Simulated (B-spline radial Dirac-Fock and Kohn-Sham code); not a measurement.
**Photoemission from Pa at Cr Kα (5414.7 eV), detector at θ = 90°, φ = 0°**

System: the Pa atom, configuration [Rn] 5f2 6d1 7s2. These are calculated numbers from a B-spline atomic structure program; the model is Dirac-Hartree-Slater photoionisation with a Latter tail; cross sections with all multipoles, angular parameters from the dipole term and its interference with E2. Thresholds are tabulated edges, those marked * orbital energies of the model. For linearly polarised light dσ/dΩ = σ/(4π) [1 + β P₂(cos θ) + (δ + γ cos²θ) sin θ cos φ], with θ from the polarisation vector and φ the angle between the beam and the projection of the electron momentum on the plane normal to the polarisation. The dipole factor is 1 + βP₂ and the non-dipole term is the rest of the bracket. Open shells are filled statistically over j.

| subshell | threshold (eV) | σ (kb) | β | γ | δ | dipole factor | non-dipole term | dσ/dΩ (kb/sr) |
| --- | --- | --- | --- | --- | --- | --- | --- | --- |
| 3s | 5367.0 | 12.8 | 1.73 | 2.05 | 0.008 | 0.136 | +0.008 | 0.146 |
| 3p1/2 | 5001.0 | 18.9 | 0.98 | 0.66 | 0.191 | 0.511 | +0.191 | 1.06 |
| 3p3/2 | 4174.0 | 48.2 | 1.29 | 0.20 | 0.035 | 0.355 | +0.035 | 1.49 |
| 3d3/2 | 3611.0 | 64.5 | 1.07 | -0.18 | 0.051 | 0.465 | +0.051 | 2.65 |
| 3d5/2 | 3442.0 | 86.4 | 1.16 | -0.07 | 0.049 | 0.421 | +0.049 | 3.23 |
| 4s | 1387.0 | 4.60 | 1.81 | 0.35 | -0.004 | 0.096 | -0.004 | 0.0336 |
| 4p1/2 | 1224.0 | 5.98 | 1.68 | 0.03 | -0.010 | 0.161 | -0.010 | 0.0716 |
| 4p3/2 | 1007.0 | 12.8 | 1.70 | -0.06 | 0.008 | 0.151 | +0.008 | 0.163 |
| 4d3/2 | 743.0 | 11.8 | 1.41 | 0.32 | 0.063 | 0.296 | +0.063 | 0.338 |
| 4d5/2 | 708.0 | 15.8 | 1.35 | 0.41 | 0.060 | 0.327 | +0.060 | 0.486 |
| 4f5/2 | 371.0 | 4.05 | 1.00 | 0.99 | 0.217 | 0.501 | +0.217 | 0.231 |
| 4f7/2 | 360.0 | 4.96 | 0.96 | 1.01 | 0.220 | 0.518 | +0.220 | 0.291 |
| 5s | 310.0 | 1.25 | 1.82 | 0.20 | -0.005 | 0.090 | -0.005 | 0.00843 |
| 5p1/2 | 232.0 | 1.48 | 1.72 | 0.00 | -0.011 | 0.140 | -0.011 | 0.0152 |
| 5p3/2 | 187.0 | 3.01 | 1.74 | -0.04 | 0.009 | 0.130 | +0.009 | 0.0332 |
| 5d3/2 | 94.00 | 2.19 | 1.44 | 0.40 | 0.061 | 0.279 | +0.061 | 0.0590 |
| 5d5/2 | 94.00 | 2.89 | 1.36 | 0.48 | 0.058 | 0.320 | +0.058 | 0.0872 |
| 5f5/2 | 6.96* | 0.0503 | 1.00 | 1.00 | 0.210 | 0.502 | +0.210 | 0.00285 |
| 5f7/2 | 6.10* | 0.0600 | 0.96 | 1.03 | 0.214 | 0.520 | +0.214 | 0.00350 |
| 6s | 49.46* | 0.260 | 1.82 | 0.16 | -0.005 | 0.088 | -0.005 | 0.00172 |
| 6p1/2 | 32.05* | 0.262 | 1.73 | 0.00 | -0.011 | 0.137 | -0.011 | 0.00263 |
| 6p3/2 | 23.24* | 0.491 | 1.75 | -0.04 | 0.009 | 0.126 | +0.009 | 0.00528 |
| 6d3/2 | 4.28* | 0.0162 | 1.45 | 0.41 | 0.060 | 0.276 | +0.060 | 0.000432 |
| 6d5/2 | 3.73* | 0.0194 | 1.36 | 0.49 | 0.058 | 0.319 | +0.058 | 0.000583 |
| 7s | 5.43* | 0.0271 | 1.82 | 0.16 | -0.005 | 0.088 | -0.005 | 0.000180 |
